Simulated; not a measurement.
Reactions of `BF`.

Isolated molecules relaxed with PBE0-D4/def2-TZVP; ΔE leaves out vibrations. CBS: MP2 limit from def2 TZ/QZ plus the TZ coupled-cluster correction, frozen cores. This one scheme is used for every species. DFT in def2-TZVPP. One conformer a species, not always the lowest. Close contacts that the SMILES don't draw, and that count in the energies: N···B 1.97 Å in `B/C=N\BF`.

```
                                                 reaction  r2SCAN-D4 (eV)  CCSD/CBS(def2) (eV)  ωB97X-V (eV)  ωB97M-V (eV)  CCSD(T)/CBS(def2) (eV)
         `BF` + `CC[SiH2]O` → `BC[SiH2]O` + fluoromethane            1.67                 1.74          1.69          1.70                    1.74
       `BF` + `[OH][AlH][CH2]S` → `B[O][AlH][CH2]S` + H–F            0.06                 0.01          0.07          0.06                    0.01
`BF` + `N[SiH2]C[SiH](N)Cl` → `BC[SiH](N)Cl` + `N[SiH2]F`           -0.12                -0.17         -0.10         -0.09                   -0.13
                        `BF` + `BC=NB` → `B/C=N\BF` + BH₃            0.44                 0.44          0.42          0.41                    0.42
                    `BF` + `C[SiH2]O` → `BO[SiH2]C` + H–F            0.05                -0.01          0.05          0.04                   -0.02
                          `BF` + `C=CCN` → `BNCC=C` + H–F           -0.20                -0.21         -0.16         -0.19                   -0.25
                `BF` + `N[SiH]1CN1` → `BN[SiH]1CN1` + H–F            0.09                 0.05          0.11          0.08                    0.02
  `BF` + `C[O][Al]([F])[SH]` → `BC[O][Al]([F])[SH]` + H–F            1.49                 1.47          1.50          1.48                    1.45
                              `BF` + `C=N` → `BN=C` + H–F            0.12                 0.27          0.30          0.25                    0.23
```

Largest T1 diagnostic: 0.017, for `BC=NB`.

Wall-clock times of runs on species here (2 to 15 atoms): PBE0-D4/def2-TZVPP single point (23 runs), 0.15 to 5 s each on 2 to 4 threads, plus one NVIDIA H100 GPU for one of the runs; PBE0-D4/def2-TZVP vibrational analysis (17 runs), 1.2 s to 2.8 min each on 2 to 4 threads. They ran on various AMD EPYC, Arm Neoverse and Intel Xeon processors (where recorded). Some hosts and some GPUs were shared, so the times are rough. The program was a development build.
